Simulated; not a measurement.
Reaction (formal exchange of groups at the Si–C bond): `O=C[SiH]1NCN1` + `OC1([SiH3])CC1` → `[SiH3][SiH]1NCN1` + `O=CC1(O)CC1`

Gas-phase electronic energies from the program, PBE0-D4/def2-TZVP geometries. CCSD(T)/CBS is the MP2 limit (def2-TZVPP, def2-QZVPP) plus CCSD(T) − MP2 in def2-TZVPP, frozen cores. DFT in def2-TZVPP. One conformer a species, not always the lowest.

| species | r2SCAN-D4 energy (Eh) |
| --- | --- |
| `O=C[SiH]1NCN1` | -553.98154 |
| `OC1([SiH3])CC1` | -483.75230 |
| `[SiH3][SiH]1NCN1` | -731.35051 |
| `O=CC1(O)CC1` | -306.40231 |

**Question.** Work out ΔE.

**Answer.** ΔE = (-731.35051) + (-306.40231) − (-553.98154) − (-483.75230) = -0.01898 Eh = -49.8 kJ/mol. CCSD(T)/CBS gives -33.4 kJ/mol.

Largest T1 diagnostic among the species: 0.013.

Wall times of runs on species here: CCSD(T)/def2-TZVPP single point (4 runs), 1.8 to 6.2 min each. They ran on 4 threads of various Arm Neoverse and Intel Xeon processors. Shared hosts; development build.
